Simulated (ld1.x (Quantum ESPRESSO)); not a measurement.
Debugging a pseudopotential input (Ca, ld1.x (Quantum ESPRESSO) 7.5)

Command:

```bash
ld1.x < Ca.in > Ca.out
```

Input:

```
&input
   title='Ca', zed=20., rel=1, dft='PZ', iswitch=3,
   config='[Ar] 3d0 4s0 4p0',
   nld=3, rlderiv=3.05, eminld=-7.0, emaxld=5.0, deld=0.02
 /
 &inputp
   pseudotype=3, lpaw=.true., tm=.true., lloc=-1, rcloc=1.60,
   nlcc=.false.,
   which_augfun='BESSEL', rmatch_augfun=1.70,
   file_pseudopw='Ca.UPF', file_wfcaegen='ae.wfc', file_wfcncgen='nc.wfc', file_beta='beta', file_chi='chi', file_wfcusgen='us.wfc'
 /
6
3S  1  0   2.00   0.00  1.50  1.75  0.0
4S  2  0   0.00   0.00  1.50  1.75  0.0
3P  2  1   6.00   0.00  1.75  2.05  0.0
4P  3  1   0.00   0.00  1.75  2.05  0.0
5D  3  2   0.00   0.00  2.40  2.80  0.0
3D  3  2   0.00   1.05  2.40  2.80  0.0
 &test
   configts(1)='3s2 3p6 3d0 4s0 4p0'
 /
```

This is an input that runs to its end, with one change: label 3D replaced by a shell that config does not hold. The unchanged file is no sound one. The ghost test of this file was not conclusive. Its overlap operator is not positive definite in a basis up to 400 Ry (lowest eigenvalue p -20.08), so the file is unfit for use: the generalised eigenproblem breaks down once the basis is large enough, and its test numbers describe a broken file.

Problem. How does the run end?

Solution. The program refuses the input: "ld1_setup: no all electron for this ps".

```
Program LD1 v.7.5

 %%%%%%%%%%%%%%%%%%%%%%%%%%%%%%%%%%%%%%%%%%%%%%%%%%%%%%%%%%%%%%%%%%%%%%%%%%%%%%
     Error in routine ld1_setup (5):
     no all electron for this ps
 %%%%%%%%%%%%%%%%%%%%%%%%%%%%%%%%%%%%%%%%%%%%%%%%%%%%%%%%%%%%%%%%%%%%%%%%%%%%%%

     stopping ...
```
